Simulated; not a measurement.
The numbers below are computed, except where a source is named.
All-electron atom: U IV in [Rn] 5f3 (the NIST ground configuration). Level of theory: Dirac Kohn-Sham, BLYP, spin-unpolarised, spherical densities, finite nucleus; open shells are shared between the two j in proportion to 2j + 1; Fermi nuclear charge, rms radius 5.8571 fm (a radial shooting solver on a logarithmic mesh with Libxc functionals).

Spin-orbit splittings of the eigenvalues, e(l+1/2) - e(l-1/2), with zeta = 2 splitting/(2l+1) and mean radii in bohr:

| shell | occ. | splitting (eV) | zeta (eV) | <r> j=l-1/2 | <r> j=l+1/2 |
|---|---|---|---|---|---|
| 2p | 6 | 3828 | 2552 | 0.04576 | 0.05599 |
| 3p | 6 | 881.8 | 587.9 | 0.1382 | 0.1566 |
| 3d | 10 | 179.0 | 71.60 | 0.1351 | 0.1405 |
| 4p | 6 | 229.9 | 153.3 | 0.3183 | 0.3549 |
| 4d | 10 | 42.30 | 16.92 | 0.3517 | 0.3626 |
| 4f | 14 | 11.02 | 3.148 | 0.3521 | 0.3575 |
| 5p | 6 | 54.42 | 36.28 | 0.6948 | 0.7740 |
| 5d | 10 | 8.066 | 3.226 | 0.8682 | 0.8964 |
| 5f | 3 | 0.8732 | 0.2495 | 1.404 | 1.439 |
| 6p | 6 | 9.156 | 6.104 | 1.633 | 1.851 |
| 6d | 0 | 0.7970 | 0.3188 | 2.534 | 2.619 |

Run time: the run behind this took 0.28 s (wall time) on one thread (processor not recorded).
